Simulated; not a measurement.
Reactions of `O[Si](F)([AlH2])CCl`.

Computed with an electronic-structure code on PBE0-D4/def2-TZVP structures; ΔE is electronic, products minus reactants. CBS: MP2 limit from def2 TZ/QZ plus the TZ coupled-cluster correction, frozen cores. This one scheme is used for every species, atoms too. Functionals use def2-TZVPP. Open shells (•) are unrestricted, without spin–orbit coupling. Spin–orbit coupling would lower the free atoms: a little for Al, C, Cl, F, O, Si. Each species was taken in one conformer, which may not be the lowest. Close contacts that the SMILES don't draw, and that count in the energies: Cl···Al 2.57 Å in `O[Si](F)([AlH2])CCl`.

```csv
reaction,CCSD(T)/CBS(def2) (kJ/mol)
`O[Si](F)([AlH2])CCl` + H–F → `O[Si](F)(F)CCl` + `[AlH3]`,-147
`O[Si](F)([AlH2])CCl` + `F[Si](F)(F)F` → `F[Si](F)(F)[AlH2]` + `O[Si](F)(F)CCl`,3
`O[Si](F)([AlH2])CCl` + `O=C[SiH2][SiH2]F` → `O[Si](F)(F)CCl` + `O=C[SiH2][SiH2][AlH2]`,-49
`O[Si](F)([AlH2])CCl` + `O[SiH2]F` → `O[SiH](F)CCl` + `O[SiH](F)[AlH2]`,22
`O[Si](F)([AlH2])CCl` + H₂ → `O[SiH](F)[AlH2]` + `CCl`,5
`O[Si](F)([AlH2])CCl` + `O=CN[SiH3]` → `O=C[N]([AlH2])[SiH3]` + `O[SiH](F)CCl`,?
`O[Si](F)([AlH2])CCl` + `CC(C)(C)O` → `CC(C)(C)[O][AlH2]` + `O[SiH](F)CCl`,-133
`O[Si](F)([AlH2])CCl` → Al• + C• + Cl• + F• + 5 H• + O• + Si•,?
`O[Si](F)([AlH2])CCl` + `NBO` → `OB[NH][AlH2]` + `O[SiH](F)CCl`,-83
`O[Si](F)([AlH2])CCl` + `N=CO` → `N=C[O][AlH2]` + `O[SiH](F)CCl`,?
```

(1) Fill in the missing values. (Best estimate.)

Largest T1 diagnostic: 0.018, for Al•.

Answers

(1) The calculation gave: `O[Si](F)([AlH2])CCl` + `O=CN[SiH3]` → `O=C[N]([AlH2])[SiH3]` + `O[SiH](F)CCl`: -89.8 kJ/mol; `O[Si](F)([AlH2])CCl` → Al• + C• + Cl• + F• + 5 H• + O• + Si•: +3819.4 kJ/mol; `O[Si](F)([AlH2])CCl` + `N=CO` → `N=C[O][AlH2]` + `O[SiH](F)CCl`: -117.4 kJ/mol.

Wall times of runs on species here (2 to 17 atoms): PBE0-D4/def2-TZVPP single point (21 runs), 0.05 to 11 s each on 2 to 4 threads, plus one NVIDIA H100 GPU for one of the runs; PBE0-D4/def2-TZVP vibrational analysis (16 runs), 0.15 s to 4.8 min each on 2 to 4 threads. They ran on Arm Neoverse V1 or Arm Neoverse V2 (where recorded). Some hosts and some GPUs were shared, and the program was a development build.
